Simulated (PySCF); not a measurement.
**How methods differ on the excitation energy of Rn(2+)**

Rn(2+) [Xe] 4f14 5d10 6s2 6p4 (3P) → Rn(2+) [Xe] 4f14 5d10 6s1 6p5 (3P), as a difference of total energies. Computed with PySCF 2.14 in aug-cc-pVQZ-PP with ECP60MDF, with a scalar-relativistic core potential. Correlated levels: valence: 5s2 5p6 5d10 frozen. The calculations carry no spin-orbit coupling.

| method | excitation energy (eV) |
| --- | --- |
| UHF | 16.596 |
| MP2 (valence) | 15.566 |
| SCS-MP2 (valence) | 15.412 |
| CCSD (valence) | 14.119 |
| CCSD(T) (valence) | 13.404 |

Problem. How much does correlation contribute at CCSD(T) (valence)?

Solution. 13.404 − (16.596) = -3.192 eV, measured against UHF.

Spin-orbit coupling is strong in these open shells (close to jj coupling). The scalar numbers leave it out and a first-order estimate fails, so it can dominate the gap to the real levels.

The coupled-cluster amplitudes are large for the upper state (T1 above 0.03 or a double amplitude above 0.15), so a single reference is strained.
